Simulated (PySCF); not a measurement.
## Dipole moment and polarisability of `CCc1ccpcp1`

Species: C6H8P2.
Structure used (GFN2-xTB), in Å, numbered top down from 1:
```xyz
16
C6H8P2 angstrom
C     -2.149   -0.759    0.495
C     -1.371   -0.387   -0.768
C      0.066   -0.088   -0.426
C      0.392    1.193   -0.018
C      1.627    1.666    0.380
P      3.123    0.799    0.497
C      2.668   -0.790   -0.006
P      1.158   -1.448   -0.524
H     -1.705   -1.637    0.960
H     -3.187   -0.978    0.253
H     -2.124    0.058    1.214
H     -1.834    0.486   -1.236
H     -1.419   -1.221   -1.473
H     -0.422    1.913   -0.016
H      1.686    2.712    0.660
H      3.483   -1.510   -0.004
```

Level: PBE0/def2-SVPD (PySCF), static field, nuclei fixed, core orbitals frozen in the response. The polarisability tensor in these axes (au):

```
x   151.81   9.55  11.60
y     9.55 125.16  12.67
z    11.60  12.67  84.88
```

Q: Diagonalise the tensor; give its mean and Δα, where Δα² is half the sum of the squared differences of the eigenvalues.

A: Principal values 80.17, 123.67 and 158.01 au; mean 120.62 au = 17.87 Å³ = 19.89 × 10⁻⁴⁰ C²·m²/J; Δα = 67.57 au (56 % of the mean).

Q: What is the dipole moment, and where does it point?

A: (-1.76, 0.78, -0.04) D, 1.93 D in size, pointing from the negative to the positive side. Measured along this direction, the outermost atoms are H16 at the negative end and H10 at the positive end.

Q: What would n − 1 = 2πNα be for an ideal gas of these molecules at 400 K and 1 atm, electronic part alone?

A: N = p/kT = 1.8347 × 10¹⁹ cm⁻³, so n − 1 = 2π × N × 17.87 × 10⁻²⁴ cm³ = 2060 × 10⁻⁶ at long wavelengths.

Q: How large is μ²/3kT at 400 K beside α?

A: In Gaussian units μ²/3kT = 22.45 Å³ against 17.87 Å³, a ratio of 1.26; the Debye molar polarisation (4π/3)N_A(α + μ²/3kT) is 101.7 cm³/mol, leaving out the vibrational part.

Q: What are the principal values of the traceless quadrupole moment, Θ = ½Σq(3rr − r²1), about the centre of nuclear charge?

A: -3.60, -2.69, 6.30 D·Å. The values depend on the origin, since the dipole doesn't vanish. The electronic extent ⟨r²⟩ about the same centre is 1419 bohr², a root-mean-square distance of 2.32 Å for the 74 electrons.

Q: Molar refractivity from α?

A: Lorentz–Lorenz: R = (4π/3)N_A α = 2.5225 cm³/(mol·Å³) × 17.87 Å³ = 45.1 cm³/mol, in the limit of long wavelengths.

Geometry: GFN2-xTB, one conformer, isolated molecule.

Time and hardware: the TDDFT PBE0/def2-SVPD run behind this (16 atoms in its input) took 50 s (wall time) on one thread of Intel Xeon Platinum 8375C, with a peak memory of 1 GiB. The host was shared, so the time is rough.
